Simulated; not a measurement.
A set of 12 reactions (ligand exchange), with CCSD(T)/CBS values in kJ/mol:

```
                                                                      reaction      ΔE
                        `C[O][Al]([OH])[Br]` + H–F → `C[O][Al]([F])[Br]` + H₂O   -45.4
                     `BB(C)CC` + `O=[C](O)[GeH3]` → `BO[C](=O)[GeH3]` + `CBCC`  -121.5
                                   `C[SiH](N)Br` + `BO` → `BO[SiH](C)Br` + NH₃   -34.8
                        `C[SiH2][SiH](F)F` + `NCF` → `C[SiH2]NCF` + `F[SiH2]F`   -57.7
               `BN(C)[SiH2]N` + `C[Si](O)(O)O` → `BO[Si](C)(O)O` + `CN[SiH2]N`     7.8
               `[SiH3][CH2][GeH2][PH2]` + NH₃ → `[NH2][GeH2][CH2][SiH3]` + PH₃    25.5
`[SiH3]C([SiH3])I` + `[NH2][GaH][SiH3]` → `[SiH3][NH][GaH][SiH3]` + `[SiH3]CI`   -46.3
                `BC[SiH2]O` + `[NH2][GaH][OH]` → `[NH2][GaH][O][SiH2]O` + `BC`  -118.1
                    `[BH2][SnH]([OH])[OH]` + HCl → `[OH][SnH]([OH])[Cl]` + BH₃  -105.6
                                     `CO[SiH](O)O` + H–F → `CO[SiH](O)F` + H₂O   -44.3
                                   `C[SiH](F)S` + `CCO` → `CCO[SiH](C)F` + H₂S   -50.2
          `O[SiH2][SiH](O)F` + `O[SiH](O)S` → `O[SiH2]S[SiH](O)O` + `O[SiH2]F`  -102.7
```

Program: an electronic-structure code. Geometries: PBE0-D4/def2-TZVP. ΔE: electronic, gas phase. CCSD(T)/CBS is the MP2 limit (def2-TZVPP, def2-QZVPP) plus CCSD(T) − MP2 in def2-TZVPP, frozen cores. This one scheme is used for every species. Functionals use def2-TZVPP. B3LYP here is the variant with VWN-RPA as its local correlation; programs differ in this. def2 core potentials past Kr. For Br, Ga, Ge, I, Sn outer-core shells are correlated without core-valence functions, which leaves a few kJ/mol of doubt a bond. Scalar relativity is left out up to krypton. Each species was taken in one conformer, which may not be the lowest.

**Question.** Give the mean, mean absolute and largest difference (level minus CCSD(T)/CBS, kJ/mol) for: PBE-D4, PBE0-D4, B3LYP-D4, PBE0, MP2/def2-TZVPP, SCS-MP2/def2-TZVPP, CCSD/def2-TZVPP, CCSD(T)/def2-TZVPP, HF/def2-QZVPP, MP2/def2-QZVPP, SCS-MP2/def2-QZVPP, HF/CBS(def2), MP2/CBS(def2), CCSD/CBS(def2). (An estimate is asked.)

**Answer.** Computed: 
```csv
level,mean,mean absolute,largest
PBE-D4,10.0,10.0,24.3
PBE0-D4,6.5,6.5,17.2
B3LYP-D4,-0.5,2.8,6.0
PBE0,6.7,6.9,18.0
MP2/def2-TZVPP,-1.8,3.8,-10.8
SCS-MP2/def2-TZVPP,-4.0,4.3,-10.4
CCSD/def2-TZVPP,-1.5,3.1,-6.2
CCSD(T)/def2-TZVPP,-0.2,2.4,4.8
HF/def2-QZVPP,-13.0,13.4,-22.6
MP2/def2-QZVPP,-2.0,3.2,-11.7
SCS-MP2/def2-QZVPP,-4.1,4.1,-10.1
HF/CBS(def2),-13.2,13.6,-22.9
MP2/CBS(def2),-1.5,3.5,-12.1
CCSD/CBS(def2),-1.3,1.6,-3.5
```

The largest T1 diagnostic in the set is 0.015, for `BO[C](=O)[GeH3]` (customary mark 0.02).

CCSD(T)/CBS is a level of theory with its own doubt, and the functionals carry their triple-zeta basis error, so these figures describe this set and don't rank the functionals.

Wall times of runs on species here (2 to 15 atoms): PBE-D4/def2-TZVPP single point (45 runs), 0.2 to 4.5 s each on 2 to 4 threads, plus one NVIDIA H100 GPU for 3 of the runs; PBE0-D4/def2-TZVPP single point (45 runs), 0.15 to 5.5 s each on 2 to 4 threads, plus one NVIDIA H100 GPU for 3 of the runs; CCSD(T)/def2-QZVPP single point (10 runs), 0.75 to 37 s each on 2 to 4 threads, plus one NVIDIA H100 GPU for one of the runs; MP2/def2-QZVPP single point (35 runs), 4.4 to 55 s each on 2 to 4 threads, plus one NVIDIA H100 GPU for 3 of the runs; CCSD(T)/def2-TZVPP single point (45 runs), 0.25 s to 16 min each on 2 to 4 threads, plus one NVIDIA H100 GPU for 3 of the runs; PBE0-D4/def2-TZVP vibrational analysis (33 runs), 0.8 s to 3 min each on 2 to 4 threads. They ran on various AMD EPYC, Arm Neoverse and Intel Xeon processors (where recorded). Some hosts and some GPUs were shared with other jobs. The program was a development build.
